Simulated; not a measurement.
Species: Pu45+. Configuration: [Kr] 4d10 4f3.

Calculated with a radial shooting solver on a logarithmic mesh with Libxc functionals: Dirac Kohn-Sham, PBE, spin-unpolarised, spherical densities, finite nucleus; open shells fill j = l - 1/2 first; Fermi nuclear charge, rms radius 5.8948 fm.

Energy parts (eV):
| part | energy |
|---|---|
| total | -772562.83 |
| kinetic | 963409.26 |
| electron-nucleus | -1905280.28 |
| Hartree | 180624.74 |
| exchange-correlation | -11316.55 |

Orbitals (lengths in bohr, moments of r in powers of bohr; r(max) is where P^2 peaks; r(90%) holds 90 % of the orbital's charge):
| orbital | occ. | eigenvalue (eV) | <r^4> | r(max) | r(90%) | small-component weight |
|---|---|---|---|---|---|---|
| 1s1/2 | 2 | -123861.1 | 1.750e-07 | 0.007818 | 0.0246 | 1.34e-01 |
| 2s1/2 | 2 | -24935.15 | 0.00002346 | 0.04699 | 0.0867 | 3.17e-02 |
| 2p1/2 | 2 | -24158.94 | 0.00001330 | 0.03331 | 0.0749 | 3.19e-02 |
| 2p3/2 | 4 | -19897.38 | 0.00002603 | 0.04250 | 0.0888 | 2.67e-02 |
| 3s1/2 | 2 | -7792.367 | 0.0008128 | 0.1325 | 0.209 | 1.10e-02 |
| 3p1/2 | 2 | -7437.179 | 0.0006838 | 0.1224 | 0.201 | 1.10e-02 |
| 3p3/2 | 4 | -6437.378 | 0.001100 | 0.1404 | 0.226 | 9.51e-03 |
| 3d3/2 | 4 | -5875.070 | 0.0006880 | 0.1078 | 0.202 | 9.36e-03 |
| 3d5/2 | 6 | -5674.214 | 0.0007866 | 0.1125 | 0.209 | 8.99e-03 |
| 4s1/2 | 2 | -3291.289 | 0.01347 | 0.2872 | 0.419 | 4.50e-03 |
| 4p1/2 | 2 | -3130.140 | 0.01319 | 0.2819 | 0.418 | 4.42e-03 |
| 4p3/2 | 4 | -2827.438 | 0.01916 | 0.3126 | 0.459 | 3.91e-03 |
| 4d3/2 | 4 | -2574.135 | 0.01784 | 0.2968 | 0.453 | 3.73e-03 |
| 4d5/2 | 6 | -2514.740 | 0.01963 | 0.3051 | 0.464 | 3.61e-03 |
| 4f5/2 | 3 | -2203.684 | 0.01459 | 0.2488 | 0.434 | 3.31e-03 |
| 4f7/2 | 0 | -2185.831 | 0.01520 | 0.2521 | 0.438 | 3.26e-03 |

The highest occupied level is 4f5/2 at -2203.7 eV. Summed over all electrons, <r^2> = 2.702 bohr^2, which gives a Langevin (diamagnetic) susceptibility term of -2.14 x 10^-6 cm^3/mol. The electron density at the nucleus is 7.234e+06 e/bohr^3. For comparison, the ionisation energy in NIST's Atomic Spectra Database is 2230 eV (theoretical). In exact Kohn-Sham theory the highest level is minus the ionisation energy; the functional's error, spin-orbit coupling or QED terms that a run lacks, the filling of open shells and the uncertainty of a tabulated value can all part the two. The density falls to 0.001 e/bohr^3 at r = 0.92 bohr.

Beside tabulated values, note that spin-unpolarised runs miss the spin-polarisation part of the exchange energy of open shells.

The calculation behind this took 0.12 s of wall time on one thread (processor not recorded).
